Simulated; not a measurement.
Results at the PBE0-D4/def2-TZVP geometry: LUMO energy (PBE/def2-TZVPP) -2.12 eV; HOMO energy (B3LYP/def2-TZVPP) -7.99 eV; size of the dipole moment (ωB97M-V/def2-TZVPP) 1.82 D.

Each molecule was computed in one conformer, which needn't be the lowest.

(1) Which molecule gave them?
A. `C1[O][GaH][S]1`
B. `[NH2][AlH][SiH](F)[SiH3]`
C. `ClB[CH2][SnH3]`
D. `[BH2][SnH2][CH2]Cl`

Answers

(1) C. The others give `[NH2][AlH][SiH](F)[SiH3]`: -2.12, -7.08, 1.54; `[BH2][SnH2][CH2]Cl`: -1.92, -7.06, 2.01; `C1[O][GaH][S]1`: -1.82, -6.99, 1.34.

B3LYP here is the variant with VWN-RPA as its local correlation; programs differ in this.

Wall times of runs on species here: PBE0-D4/def2-TZVP vibrational analysis (2 runs), 2.2 to 2.4 min each. They ran on 2 to 4 threads of Arm Neoverse V1. Shared hosts; development build.
